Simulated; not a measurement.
Values are calculated unless marked as measured or tabulated.
All-electron atom: Pu4+ in [Rn] 5f3.5 6f0.5 (fractional occupations, a model configuration). Level of theory: scalar-relativistic Kohn-Sham, PBE, spin-polarised, spherical densities, finite nucleus; open shells are filled with parallel spins first (spin-orbit coupling, left out, can overturn this in heavy ions); Fermi nuclear charge, rms radius 5.8948 fm (a radial shooting solver on a logarithmic mesh with Libxc functionals).

X-ray form factor f0, the Fourier transform of the density (f0(0) = 90):

sin(theta)/lambda (1/angstrom),f0 (electrons)
0.05,89.044
0.1,86.485
0.15,82.904
0.2,78.777
0.25,74.465
0.3,70.255
0.4,62.743
0.5,56.558
0.6,51.357
0.8,42.887
1,36.372
1.25,30.129
1.5,25.174
2,18.213

The calculation behind this took 0.34 s (wall time) on one thread (processor not recorded).
